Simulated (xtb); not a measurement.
Someone meant to run GFN2-xTB (xtb) on C₄H₁₀O₂, singlet, geometry from GFN2-xTB.

The xtb input:
```
$ xtb mol.xyz --gfn 2 --chrg 0 --uhf 0 --json

# file mol.xyz
16

C     2.54950472    0.54334797   -0.24605806
O     1.38345909   -0.09997987    0.19559518
C     0.23988357    0.24045846   -0.55972664
C    -0.95499430   -0.50342354    0.04806535
C    -2.24478646   -0.19004403   -0.69843881
O    -1.11983341   -0.13106068    1.39642165
H     2.45241018    1.63403526   -0.17660422
H     3.35582024    0.20771282    0.40294336
H     2.78045923    0.27681584   -1.28466438
H     0.06530137    1.32623464   -0.51216537
H     0.37389487   -0.04723821   -1.61269568
H    -0.85962130   -0.98977696    0.02172532
H    -2.44188471    0.87797047   -0.66031259
H    -2.17127461   -0.50778994   -1.73444189
H    -3.06987896   -0.70923108   -0.22025609
H    -0.24844409   -0.16800953    1.80947925
```

Output, abridged:

```
   ID    Z sym.   atoms
    1    6 C      1, 3-5
    2    8 O      2, 6
    3    1 H      7-16

           -------------------------------------------------
          |                Calculation Setup                |
           -------------------------------------------------

           -------------------------------------------------
          |                 G F N 2 - x T B                 |
           -------------------------------------------------

          ...................................................
          :                      SETUP                      :
          :.................................................:
          :  # basis functions                  34          :
          :  # atomic orbitals                  34          :
          :  # shells                           22          :
          :  # electrons                        38          :
          :  max. iterations                   250          :
          :  Hamiltonian                  GFN2-xTB          :
          :  restarted?                      false          :
          :  GBSA solvation                  false          :
          :  PC potential                    false          :
          :  electronic temp.          300.0000000     K    :
          :  accuracy                    1.0000000          :
          :  -> integral cutoff          0.2500000E+02      :
          :  -> integral neglect         0.1000000E-07      :
          :  -> SCF convergence          0.1000000E-05 Eh   :
          :  -> wf. convergence          0.1000000E-03 e    :
          :  Broyden damping             0.4000000          :
          :  net charge                          0          :
          :  unpaired electrons                  0          :
          ...................................................

 iter      E             dE          RMSdq      gap      omega  full diag
   1    -21.9699162 -0.219699E+02  0.409E+00   11.17       0.0  T
   2    -22.0060402 -0.361240E-01  0.217E+00   10.83       1.0  T
   3    -22.0067501 -0.709881E-03  0.795E-01   10.95       1.0  T
   4    -22.0069267 -0.176623E-03  0.112E-01   10.99       1.0  T
   5    -22.0069426 -0.158581E-04  0.650E-02   11.01       1.0  T
   6    -22.0069448 -0.223505E-05  0.989E-03   11.01       2.5  T
   7    -22.0069450 -0.192001E-06  0.461E-03   11.01       5.4  T
   8    -22.0069450 -0.156145E-07  0.111E-03   11.01      22.5  T
   9    -22.0069450 -0.122231E-08  0.376E-04   11.01      66.4  T
[...]
         :: total energy             -20.706786334405 Eh    ::
[...]

 Mol. C6AA /au·bohr⁶  :       1747.672659
 Mol. C8AA /au·bohr⁸  :      35738.181718
 Mol. α(0) /au        :         61.165463

Wiberg/Mayer (AO) data.
largest (>0.10) Wiberg bond orders for each atom

 ---------------------------------------------------------------------------
     #   Z sym  total        # sym  WBO       # sym  WBO       # sym  WBO
 ---------------------------------------------------------------------------
     1   6 C    3.953 --     2 O    0.996     8 H    0.980     9 H    0.977
                             7 H    0.977
     2   8 O    2.069 --     1 C    0.996     3 C    0.980
     3   6 C    3.951 --     2 O    0.980    10 H    0.969    11 H    0.967
                             4 C    0.967
     4   6 C    3.921 --     5 C    0.995     6 O    0.978     3 C    0.967
                            12 H    0.958
     5   6 C    3.994 --     4 C    0.995    13 H    0.988    14 H    0.986
                            15 H    0.983
     6   8 O    1.934 --     4 C    0.978    16 H    0.890
     7   1 H    0.999 --     1 C    0.977
     8   1 H    0.996 --     1 C    0.980
     9   1 H    0.999 --     1 C    0.977
    10   1 H    1.000 --     3 C    0.969
    11   1 H    1.000 --     3 C    0.967
    12   1 H    0.979 --     4 C    0.958
    13   1 H    0.998 --     5 C    0.988
    14   1 H    0.999 --     5 C    0.986
    15   1 H    0.996 --     5 C    0.983
    16   1 H    0.910 --     6 O    0.890
 ---------------------------------------------------------------------------

Topologies differ in total number of bonds
Writing topology from bond orders to xtbtopo.mol

molecular dipole:
                 x           y           z       tot (Debye)
 q only:        0.359       0.027      -0.554
   full:        0.641       0.175      -0.753       2.552
molecular quadrupole (traceless):
                xx          xy          yy          xz          yz          zz
 q only:        1.473       2.132      -0.487       2.598      -0.265      -0.986
  q+dip:       -0.254       2.130       0.789       2.823      -0.006      -0.535
   full:        0.472       2.317       0.051       3.047      -0.171      -0.523

           -------------------------------------------------
          | TOTAL ENERGY              -20.706786334405 Eh   |
          | GRADIENT NORM               5.467900092886 Eh/α |
          | HOMO-LUMO GAP              11.009663294597 eV   |
           -------------------------------------------------

normal termination of xtb
```

Diagnose this run.

Atom 12 was placed far too close to atom 4. The run ends without an error, but with the wrong result: -20.70679 Eh against -21.78143 Eh for the correct input (674.3 kcal/mol). Signs: gap 11.01 eV in place of 11.38 eV; gradient norm 5.468 Eh/bohr in place of 0.000 Eh/bohr. Mend: move it back to a bonding distance.
```diff
-H    -0.85962130   -0.98977696    0.02172532
+H     -0.74305430    -1.58420892    -0.01046806
```
